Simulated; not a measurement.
Reactions of C$_{2}$H$_{7}$BSi, SMILES `BC1C[SiH2]1`.

Isolated molecules relaxed with PBE0-D4/def2-TZVP; ΔE leaves out vibrations. CCSD(T)/CBS is the MP2 limit (def2-TZVPP, def2-QZVPP) plus CCSD(T) − MP2 in def2-TZVPP, frozen cores. This one scheme is used for every species, atoms too. DFT in def2-TZVPP. No spin–orbit coupling; open shells (•) take unrestricted orbitals. Spin–orbit coupling would lower the free atoms: a little for B, C, Si. Bonds to Se are less sure, by a few kJ/mol each and by 10 to 20 or more in all where they break to atoms, as the def2 sets lack core-valence functions. Scalar relativity is left out up to krypton. One conformer a species, not always the lowest. Close contacts that the SMILES don't draw, and that count in the energies: O···B 1.66 Å in `BC(O)O`; B···O 1.72 Å in `BOC(B)O`.

```
                                                       reaction  CCSD/CBS(def2) (kJ/mol)  PBE-D4 (kJ/mol)  CCSD(T)/CBS(def2) (kJ/mol)
      `BC1C[SiH2]1` + `CO[SiH2]F` → `BO[SiH2]F` + `CC1C[SiH2]1`                     -128             -108                        -124
                                  `BC1C[SiH2]1` → `B1C[SiH2]C1`                      -87              -79                         -84
        `BC1C[SiH2]1` + `C[SiH2]N` → `BN[SiH2]C` + `C1C[SiH2]1`                      -81              -71                         -77
          `BC1C[SiH2]1` + `BCC(C)C` → `BCC(B)C` + `CC1C[SiH2]1`                       62               42                          56
                         `BC1C[SiH2]1` → B• + 2 C• + 7 H• + Si•                     3919             4040                        3970
            `BC1C[SiH2]1` + `BC(O)O` → `BOC(B)O` + `C1C[SiH2]1`                      -61              -40                         -55
                   `BC1C[SiH2]1` + CH₃SH → `BSC` + `C1C[SiH2]1`                      -43              -43                         -42
`BC1C[SiH2]1` + `ClB1C[SiH2]1` → `ClBC1C[SiH2]1` + `B1C[SiH2]1`                      -11               -4                         -11
 `BC1C[SiH2]1` + `F[SiH2][SeH]` → `B[Se][SiH2]F` + `C1C[SiH2]1`                      -23              -14                         -21
                      `BC1C[SiH2]1` + H–F → `FC1C[SiH2]1` + BH₃                      173              178                         180
```

Largest T1 diagnostic: 0.014, for `BOC(B)O`.

Wall times of runs on species here (2 to 16 atoms): PBE-D4/def2-TZVPP single point (22 runs), 0.2 to 4.6 s each on 2 to 4 threads; CCSD(T)/def2-QZVPP single point (4 runs), 0.75 to 17 s each on 2 to 4 threads, plus one NVIDIA H100 GPU for one of the runs; PBE0-D4/def2-TZVP relaxation (22 runs), 0.76 to 94 s each on 2 to 4 threads; PBE0-D4/def2-TZVP vibrational analysis (19 runs), 1.2 s to 4.3 min each on 2 to 4 threads. They ran on various Arm Neoverse and Intel Xeon processors (where recorded). Some hosts and some GPUs were shared, so the times are rough. The program was a development build.
